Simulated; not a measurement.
The numbers below are computed, except where a source is named.
Species: V3+. Configuration: [Ar] 3d2. Code: a radial shooting solver on a logarithmic mesh with Libxc functionals. Model: Dirac Kohn-Sham, XLYP, spin-unpolarised, spherical densities, finite nucleus; open shells are shared between the two j in proportion to 2j + 1; Fermi nuclear charge, rms radius 3.6002 fm.

Normalised radial functions P(r) = r R(r) (large component), r in bohr:

r          2p3/2    3s1/2    4p1/2
0.008171  0.0230   0.1687   0.0036
0.009362  0.0298   0.1874   0.0046
0.01064   0.0379   0.2060   0.0058
0.01219   0.0488   0.2266   0.0074
0.01385   0.0618   0.2466   0.0093
0.01587   0.0792   0.2678   0.0118
0.01804   0.0998   0.2872   0.0148
0.02067   0.1271   0.3064   0.0187
0.02349   0.1589   0.3221   0.0232
0.02691   0.2005   0.3350   0.0291
0.03059   0.2485   0.3419   0.0358
0.03505   0.3101   0.3421   0.0444
0.04015   0.3845   0.3326   0.0547
0.04563   0.4673   0.3129   0.0661
0.05228   0.5702   0.2783   0.0801
0.05942   0.6813   0.2312   0.0950
0.06808   0.8145   0.1643   0.1126
0.07737   0.9525   0.0853   0.1304
0.08864   1.1098  -0.0147   0.1499
0.1007    1.2632  -0.1212   0.1680
0.1154    1.4250  -0.2424   0.1853
0.1312    1.5679  -0.3567   0.1982
0.1503    1.6988  -0.4679   0.2059
0.1708    1.7914  -0.5514   0.2052
0.1957    1.8454  -0.6036   0.1932
0.2224    1.8453  -0.6059   0.1693
0.2548    1.7850  -0.5476   0.1288
0.2896    1.6709  -0.4301   0.0760
0.3318    1.4946  -0.2401   0.0059
0.3771    1.2887  -0.0095  -0.0699
0.4321    1.0457   0.2705  -0.1548
0.4911    0.8138   0.5411  -0.2309
0.5626    0.5849   0.8040  -0.2978
0.6446    0.3907   1.0091  -0.3393
0.7326    0.2478   1.1252  -0.3459
0.8394    0.1395   1.1536  -0.3114
0.954     0.0738   1.0938  -0.2377
1.093     0.0335   0.9568  -0.1191
1.242     0.0141   0.7849   0.0224
1.423     0.0049   0.5877   0.1910
1.617     0.0015   0.4140   0.3508
1.853     0.0004   0.2609   0.5027
2.106     0.0001   0.1541   0.6119
2.413     0.0000   0.0790   0.6764
2.743     0.0000   0.0376   0.6797
3.142     0.0000   0.0149   0.6205
3.571     0.0000   0.0053   0.5161
4.091     0.0000   0.0015   0.3810
4.65      0.0000   0.0004   0.2587
5.327     0.0000   0.0001   0.1528
6.055     0.0000   0.0000   0.0825
6.937     0.0000   0.0000   0.0371
7.884     0.0000   0.0000   0.0150
9.033     0.0000   0.0000   0.0048

2p3/2: eigenvalue -536.03 eV, 0 radial nodes, <r> = 0.275 bohr, 90 % of the charge inside 0.452 bohr. 3s1/2: eigenvalue -103.64 eV, 2 radial nodes at r = 0.0870, 0.379 bohr, <r> = 0.937 bohr, 90 % of the charge inside 1.40 bohr. 4p1/2 (empty): eigenvalue -22.577 eV, 2 radial nodes at r = 0.335, 1.22 bohr, <r> = 2.83 bohr, 90 % of the charge inside 4.08 bohr.

Run time: the calculation behind this took 0.1 s of wall time on one thread (processor not recorded).
